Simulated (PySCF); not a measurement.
Worked example: oscillator strength and radiative lifetime

Ga(H)2(OH)(AsH3) (AsGaH6O), SMILES [AsH3].[OH][GaH2] (of its parts, which are bonded in the computed structure), neutral, multiplicity 1.

Coordinates come from a PBE0-D3(BJ)/def2-SVP optimisation. The structure was generated by enumeration; whether it is a known compound was not checked.

TDA-ωB97X/def2-SVPD (PySCF) puts the first singlet state with f over 0.02 at 7.18 eV (vertical), with the transition dipole (0.920, -0.005, -1.135) in atomic units.

Task: Find the oscillator strength, the wavelength and the radiative lifetime that this transition would have in vacuum if emission retraced absorption.

Result: 
|μ|² = 2.1347 au, so |μ| = 3.71 D. ΔE = 7.18/27.211 = 0.2639 hartree. f = (2/3) ΔE |μ|² = 0.375 (the program prints 0.376).
λ = 1239.84/7.18 = 173 nm; ν = 57911 cm⁻¹.
Einstein's coefficient A = 0.6670 ν² f s⁻¹ (ν in cm⁻¹) = 8.4e8 s⁻¹, so τ = 1/A = 1.2 ns. This state is S3; the lower singlets have f = 0.010, 0.007. The figure is the radiative limit of this one transition; relaxation, internal conversion, crossing to triplets and a medium change what is measured.
